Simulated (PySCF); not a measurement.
Cl₄Hf, triplet, at a GFN2-xTB geometry (nearly square planar, whereas the real molecule is tetrahedral) (the triplet is an excited state: Hf(IV) is d⁰, and the ground state is a closed-shell singlet) (core potentials on Hf).

The PySCF input:
```python
from pyscf import gto, scf, dft

mol = gto.Mole()
mol.atom = '''
    Hf   -0.000000    0.000000   -0.000000
    Cl    2.048759    0.843790   -0.624674
    Cl    0.974361   -0.754255    1.944565
    Cl   -0.974361    0.754255   -1.944565
    Cl   -2.048759   -0.843790    0.624674
'''
mol.basis = 'def2-tzvpp'
mol.ecp = {'Hf': 'def2-tzvpp'}
mol.charge = 0
mol.spin = 2
mol.verbose = 5
mol.build()

mf = dft.UKS(mol)
mf.xc = 'camb3lyp'
mf = mf.density_fit(auxbasis='def2-universal-jkfit')
mf.kernel()
```

### Question
What does this run give for the nuclear repulsion energy, <S^2>, HOMO energy, number of basis functions, total energy, Mulliken (on the basis functions themselves) charges in atom order?

### Answer

- nuclear repulsion energy = 441.9552 Eh
- <S^2> = 2.008
- HOMO energy = -7.05 eV
- number of basis functions = 224
- total energy = -1889.0200 Eh
- Mulliken (on the basis functions themselves) charges in atom order = Hf1 0.53, Cl2 -0.13, Cl3 -0.13, Cl4 -0.13, Cl5 -0.13

These values belong to the state on which the SCF converged, which isn't shown to be the lowest triplet, and not to the singlet ground state.
